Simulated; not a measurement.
Consider the substitution at a C–Ge bond: `C/[C]([GeH3])=C\F` + CH₃OH → `CO/C(C)=C\F` + GeH₄.

Computed with an electronic-structure code on PBE0-D4/def2-TZVP structures; ΔE is electronic, products minus reactants. CCSD(T)/CBS adds triple-zeta CCSD(T) − MP2 to the extrapolated MP2 energy (def2 sets, frozen cores). This one scheme is used for every species. Double bonds are as drawn, so ΔE can hold a change between cis and trans. DFT in def2-TZVPP. For Ge outer-core shells are correlated without core-valence functions, which leaves a few kJ/mol of doubt a bond. Scalar relativity is left out up to krypton. One conformer a species, not always the lowest.

| level | ΔE (kJ/mol) | difference from CCSD(T)/CBS |
| --- | --- | --- |
| r2SCAN-D4 | 40.2 | -14.8 |
| PBE0-D4 | 44.2 | -10.8 |
| B2PLYP | 45.7 | -9.3 |
| PBE | 41.0 | -14.0 |
| r2SCAN | 40.3 | -14.7 |
| PBE0 | 43.6 | -11.4 |
| HF/def2-TZVPP | 41.1 | -13.9 |
| CCSD/def2-TZVPP | 51.4 | -3.6 |
| CCSD(T)/def2-TZVPP | 51.4 | -3.6 |
| MP2/CBS(def2) | 62.9 | 7.9 |
| CCSD(T)/CBS | 55.0 | 0 |

Largest T1 diagnostic among the species: 0.012.

In def2-TZVPP, CCSD(T) changes the Hartree–Fock value by +10.3 kJ/mol (the triples alone add −0.0 kJ/mol) and MP2 changes it by +18.2 kJ/mol.

CCSD(T)/CBS has its own doubt, a few kJ/mol and more with outer-core shells, so smaller differences from it don't rank the levels.

Wall-clock times of runs on species here (5 to 13 atoms): PBE0-D4/def2-TZVPP single point (4 runs), 0.7 to 4 s each; CCSD(T)/def2-TZVPP single point (4 runs), 2.8 s to 6.5 min each. They ran on 2 to 4 threads of Arm Neoverse V1 or Intel Xeon Platinum 8259CL (where recorded). Some hosts were shared, and the program was a development build.
